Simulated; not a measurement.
Kinetic energies: the exact non-interacting value of the Kohn-Sham orbitals and orbital-free approximations, in hartree. Species: Mg+ [Ne] 3s1; Ra+ [Rn] 7s1; Sn3+ [Kr] 4d10 5s1; Pb2+ [Hg]; Mn+ [Ar] 3d5 4s1. Calculated with a radial shooting solver on a logarithmic mesh with Libxc functionals: non-relativistic Kohn-Sham, LDA (Slater exchange, Perdew-Wang correlation), spin-polarised, spherical densities, point nucleus. Every spin shell is full or empty, so the densities are truly spherical. Functionals are evaluated on that one density, not self-consistently.

exact: Mg+ 198.278; Ra+ 23081.7; Sn3+ 6014.69; Pb2+ 19511.9; Mn+ 1146.96
Thomas-Fermi: Mg+ 182.52; Ra+ 22052; Sn3+ 5696.4; Pb2+ 18619; Mn+ 1071.0
von Weizsacker: Mg+ 131.29; Ra+ 7907.4; Sn3+ 2498.0; Pb2+ 6846.0; Mn+ 603.88
TF + vW/9: Mg+ 197.11; Ra+ 22930; Sn3+ 5974.0; Pb2+ 19380; Mn+ 1138.1
TF + vW/5: Mg+ 208.78; Ra+ 23633; Sn3+ 6196.0; Pb2+ 19988; Mn+ 1191.8
APBEK: Mg+ 198.63; Ra+ 23095; Sn3+ 6021.9; Pb2+ 19521; Mn+ 1147.9
revAPBEK: Mg+ 199.46; Ra+ 23125; Sn3+ 6032.6; Pb2+ 19547; Mn+ 1151.0
Perdew 92: Mg+ 197.14; Ra+ 22932; Sn3+ 5974.5; Pb2+ 19381; Mn+ 1138.2
Pearson: Mg+ 194.29; Ra+ 22898; Sn3+ 5959.4; Pb2+ 19350; Mn+ 1131.6
LKT: Mg+ 265.82; Ra+ 26624; Sn3+ 7168.0; Pb2+ 22585; Mn+ 1438.2
PG1: Mg+ 253.46; Ra+ 25840; Sn3+ 6920.8; Pb2+ 21907; Mn+ 1379.1
Ernzerhof: Mg+ 198.68; Ra+ 22976; Sn3+ 5990.8; Pb2+ 19420; Mn+ 1143.3

Cost: 5 timed runs behind this took 0.08 to 0.23 s of wall time each (median 0.15 s), on one thread (processor not recorded).
